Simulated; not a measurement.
Reactions of AlFH$_{6}$N$_{2}$Si (`[NH2][Al]([F])[NH][SiH3]`).

Program: an electronic-structure code. Geometries: PBE0-D4/def2-TZVP. ΔE: electronic, gas phase. CBS: MP2 limit from def2 TZ/QZ plus the TZ coupled-cluster correction, frozen cores. This one scheme is used for every species. DFT in def2-TZVPP. For Br, Ga, Mg outer-core shells are correlated without core-valence functions, which leaves a few kJ/mol of doubt a bond. Scalar relativity is left out up to krypton. One conformer a species, not always the lowest.

| reaction | MP2/CBS(def2) (kcal/mol) | PBE0-D4 (kcal/mol) | CCSD(T)/CBS(def2) (kcal/mol) |
| --- | --- | --- | --- |
| `[NH2][Al]([F])[NH][SiH3]` + `[OH][Al]([O][SiH3])[O][SiH3]` → `[SiH3][O][Al]([O][SiH3])[O][SiH3]` + `[NH2][Al]([NH2])[F]` | -12.0 | -11.2 | -12.1 |
| `[NH2][Al]([F])[NH][SiH3]` + `C[NH][AlH][F]` → `C[N]([SiH3])[AlH][F]` + `[NH2][Al]([NH2])[F]` | 1.4 | 2.0 | 1.8 |
| `[NH2][Al]([F])[NH][SiH3]` + `OBOCF` → `FCOBO[SiH3]` + `[NH2][Al]([NH2])[F]` | -7.0 | -5.6 | -7.0 |
| `[NH2][Al]([F])[NH][SiH3]` + `[OH][Mg][OH]` → `[OH][Mg][O][SiH3]` + `[NH2][Al]([NH2])[F]` | -15.8 | -14.5 | -16.0 |
| `[NH2][Al]([F])[NH][SiH3]` + `BS` → `BS[SiH3]` + `[NH2][Al]([NH2])[F]` | 1.2 | 0.9 | 2.0 |
| `[NH2][Al]([F])[NH][SiH3]` + `C[O][Ga]([OH])[Br]` → `C[O][Ga]([Br])[O][SiH3]` + `[NH2][Al]([NH2])[F]` | -9.8 | -8.7 | -9.8 |
| `[NH2][Al]([F])[NH][SiH3]` + HBr → `[NH2][Al]([F])[Br]` + `N[SiH3]` | -15.2 | -15.1 | -14.3 |
| `[NH2][Al]([F])[NH][SiH3]` + `CC` → `C[CH2][Al]([NH2])[F]` + `N[SiH3]` | 27.1 | 25.2 | 26.7 |

Largest T1 diagnostic: 0.015, for `BS`.

Wall-clock times of runs on species here (2 to 16 atoms): PBE0-D4/def2-TZVPP single point (19 runs), 0.5 to 11 s each on 2 to 8 threads, plus one NVIDIA H100 GPU for 2 of the runs; PBE0-D4/def2-TZVP vibrational analysis (16 runs), 3.5 s to 9.2 min each on 2 to 8 threads, plus one NVIDIA H100 GPU for 2 of the runs. They ran on various AMD EPYC and Arm Neoverse processors (where recorded). Some hosts and some GPUs were shared, so the times are rough. The program was a development build.
